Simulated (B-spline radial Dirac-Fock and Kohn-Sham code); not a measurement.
# What relativity does to the binding energies of Fm³⁺

System: Fm³⁺, [Rn] 5f11.

Both columns are ΔSCF binding energies of the configuration average from an atomic code on a B-spline grid: non-relativistic Hartree-Fock with a point nucleus, and Dirac-Fock with a finite nucleus and the Coulomb interaction alone, averaged over the two j levels with weights 2j+1.

| shell | Hartree-Fock (eV) | Dirac-Fock (eV) | shift (eV) | shift (%) |
| --- | --- | --- | --- | --- |
| 1s | 120137.7 | 142947.9 | +22810.14 | +18.99 |
| 2s | 21362.8 | 27766.4 | +6403.59 | +29.98 |
| 2p | 20700.8 | 22929.2 | +2228.38 | +10.76 |
| 3s | 5611.2 | 7284.0 | +1672.72 | +29.81 |
| 3p | 5282.4 | 5930.4 | +647.97 | +12.27 |
| 3d | 4674.3 | 4645.4 | -28.88 | -0.62 |
| 4s | 1531.1 | 2004.4 | +473.28 | +30.91 |
| 4p | 1373.5 | 1551.7 | +178.16 | +12.97 |
| 4d | 1080.5 | 1070.6 | -9.98 | -0.92 |
| 5s | 372.7 | 496.6 | +123.89 | +33.24 |
| 5p | 306.6 | 348.2 | +41.61 | +13.57 |
| 5d | 188.5 | 182.4 | -6.15 | -3.26 |
| 5f | 49.58 | 39.48 | -10.10 | -20.36 |
| 6s | 75.79 | 99.33 | +23.54 | +31.06 |
| 6p | 54.57 | 60.34 | +5.77 | +10.57 |

Relativity binds 1s, 2s, 2p, 3s, 3p, 4s, 4p, 5s, 5p, 6s, 6p more strongly, among those listed most of all 5s in relative terms, and 3d, 4d, 5d, 5f more weakly, because the contracted s and p shells screen the nucleus better.

Values without a named source are computed, but for edge energies of neutral atoms, which are taken from tables.
